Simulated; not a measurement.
Au II, 78 electrons, occupied as [Kr] 4d10 4f14 5s1.75 5p6 5d10 6d0.25 (fractional occupations, a model configuration). All-electron calculation, Dirac Kohn-Sham, XLYP, spin-unpolarised, spherical densities, finite nucleus; open shells fill j = l - 1/2 first; Fermi nuclear charge, rms radius 5.4371 fm. Program: a radial shooting solver on a logarithmic mesh with Libxc functionals.

Normalised radial functions P(r) = r R(r) (large component), r in bohr:

r	5p1/2	5p3/2	6d3/2
0.003956	0.0436	0.0176	0.0001
0.005535	0.0654	0.0315	0.0002
0.007746	0.0977	0.0547	0.0004
0.01084	0.1437	0.0916	0.0010
0.01505	0.2015	0.1438	0.0022
0.02106	0.2653	0.2108	0.0048
0.02946	0.3070	0.2731	0.0099
0.0409	0.2780	0.2867	0.0189
0.05724	0.1205	0.1888	0.0325
0.08009	-0.1637	-0.0545	0.0472
0.1121	-0.4129	-0.3369	0.0512
0.1556	-0.3357	-0.3789	0.0288
0.2177	0.1712	0.0172	-0.0241
0.3047	0.6250	0.5323	-0.0724
0.4229	0.3477	0.4661	-0.0605
0.5918	-0.5522	-0.3091	0.0238
0.8281	-1.1548	-1.0249	0.1187
1.159	-0.9748	-1.0308	0.1451
1.609	-0.4663	-0.5790	0.0803
2.251	-0.1235	-0.1868	-0.0547
3.15	-0.0164	-0.0322	-0.2237
4.373	-0.0010	-0.0026	-0.3678
6.119	0.0000	-0.0001	-0.4087
8.563	0.0000	0.0000	-0.3154
11.98	0.0000	0.0000	-0.1536
16.63	0.0000	0.0000	-0.0376
23.28	0.0000	0.0000	-0.0035

5p1/2: eigenvalue -82.923 eV, 3 radial nodes at r = 0.0668, 0.198, 0.487 bohr, <r> = 1.00 bohr, 90 % of the charge inside 1.45 bohr. 5p3/2: eigenvalue -66.304 eV, 3 radial nodes at r = 0.0752, 0.215, 0.527 bohr, <r> = 1.10 bohr, 90 % of the charge inside 1.60 bohr. 6d3/2: eigenvalue -2.986 eV, 3 radial nodes at r = 0.190, 0.547, 1.99 bohr, <r> = 6.86 bohr, 90 % of the charge inside 10.3 bohr.

Cost: the run behind this took 0.2 s of wall time on one thread (processor not recorded).
